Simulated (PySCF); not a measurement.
# NQR parameters of [WF(CO)5]-, [C5FO5W]-

Geometry:
```
atom   x (Å)   y (Å)   z (Å)
  W1   0.006  -0.008   0.389
  F2  -0.015  -0.025   2.448
  C3   0.023   0.003  -1.599
  O4   0.032   0.007  -2.767
  C5   2.063   0.005   0.281
  O6   3.202   0.012   0.097
  C7  -2.048  -0.020   0.249
  O8  -3.185  -0.026   0.055
  C9  -0.003   2.050   0.313
 O10  -0.006   3.194   0.169
 C11   0.020  -2.066   0.288
 O12   0.028  -3.208   0.126
```

Total charge -1.

Level of theory for the field gradients with picture change: PBE0/pcSseg-1 (x2c-TZVPall-2c with s functions decontracted on W), 2c X2C, spin–orbit coupling included (SNSO), isolated molecule, finite nuclei, structure from PBE0-D3(BJ)/def2-SVP (PySCF 2.14.0).

Quadrupole moments (barn): 17O -0.02558.

**Question.** Give Vzz, the asymmetry η and eQq/h.

**Answer.** 
```csv
nucleus,atoms,Vzz (au),η,eQq/h (MHz)
17O,O4,0.127,0.01,-0.76
17O,O6/O8/O10/O12,0.132,0.82,-0.79
```

The PySCF run behind this (12 atoms in its input) took 15 min of wall time on one thread of Arm Neoverse V2, with a peak memory of 2.4 GiB. The host was shared with other jobs.
